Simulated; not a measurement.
Problem. The table gives one normalised radial function P(r) = r R(r) of Cm4+ in [Hg] 5f6.5 6p5.5 (r in bohr). Method: scalar-relativistic Kohn-Sham, PBEsol, spin-polarised, spherical densities, point nucleus; open shells are filled with parallel spins first (spin-orbit coupling, left out, can overturn this in heavy ions); computed with a radial shooting solver on a logarithmic mesh with Libxc functionals.

r	P
0.0006111	0.0000
0.0009564	0.0000
0.001509	0.0001
0.002362	0.0003
0.003726	0.0011
0.005832	0.0034
0.009202	0.0109
0.01452	0.0334
0.02272	0.0921
0.03585	0.2247
0.05612	0.4250
0.08854	0.5124
0.1386	0.1012
0.2186	-0.6460
0.3422	-0.4088
0.5399	0.9109
0.8451	1.2292
1.333	0.4751
2.087	0.0593
3.293	0.0015
5.153	0.0000

Which n and l does it have? It may be an empty orbital.

Solution. n = 5, l = 2: the number of nodes gives n - l - 1 = 2, the rise at small r (about r^(l+1), flatter next to the nucleus through relativity) gives l, and the extent must fit the shell. The curve is that of 5d up; the table hardly tells the two spins apart. 5d up: eigenvalue -161.84 eV, 2 radial nodes at r = 0.147, 0.398 bohr, <r> = 0.804 bohr, 90 % of the charge inside 1.17 bohr.

Cost: the calculation behind this took 0.33 s of wall time on one thread (processor not recorded).
